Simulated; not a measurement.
Basis-set extrapolation for CH₈AlNOSi, SMILES `[OH][AlH][CH2]N[SiH3]` (PBE0-D4/def2-TZVP geometry, frozen core, the Gaussian-basis code of the program). Multiplicity 1, RHF reference.

```json
{"": "HF", "def2-TZVPP": "-702.839212", "def2-QZVPP": "-702.864499"}
{"": "MP2 correlation", "def2-TZVPP": "-0.839570", "def2-QZVPP": "-0.901194"}
{"": "CCSD(T) correlation", "def2-TZVPP": "-0.919796", "def2-QZVPP": "not run"}
```

Energies in hartree. Use E(X) = E(∞) + A·exp(−7.88·√X) for Hartree–Fock and E(X) = E(∞) + B·X^(−2.97) for correlation, with X = 3 and 4, and add CCSD(T) minus MP2 of the smaller set to the MP2 limit.

Question: What is the CCSD(T) energy at the basis-set limit?

Answer: HF limit: -702.864499 + (-0.025287) × 0.13774 = -702.86798. MP2 limit: -0.901194 + (-0.061624) × 0.74074 = -0.94684. Higher-order term: -0.919796 − (-0.839570) = -0.08023. Total: -703.89505 hartree, 3.70 eV below CCSD(T)/def2-TZVPP.

Wall-clock times of runs on this molecule (13 atoms): PBE0-D4/def2-TZVPP single point, 4.6 s; CCSD(T)/def2-TZVPP single point, 4.9 min. They ran on 4 threads of Arm Neoverse V1. The hosts were shared, so the times are rough. The program was a development build.
